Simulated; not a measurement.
CFGeN, SMILES `[C-]#[N+][Ge][F]` (charge 0, multiplicity 3).

Z-matrix (Å, degrees):
```
N
C 1 1.1798
Ge 1 1.8376 2 174.11
F 3 1.7523 1 112.63 2 -179.92
```
Charge 0, spin multiplicity 3.

Task: Give the CASSCF energy (for this triplet a single configuration, so equal to the ROHF energy) and the corrected energy for the program with frozen-core fic-MRCISD+Q@CASSCF(2e,2o)/cc-pVTZ // B3LYP-D3(BJ)/def2-TZVP.

Result: 
```
Quantity                         Value
-----------------------  -------------
CASSCF energy            -2267.1714 Ha
corrected energy         -2267.8852 Ha
weight of the reference          0.874
```
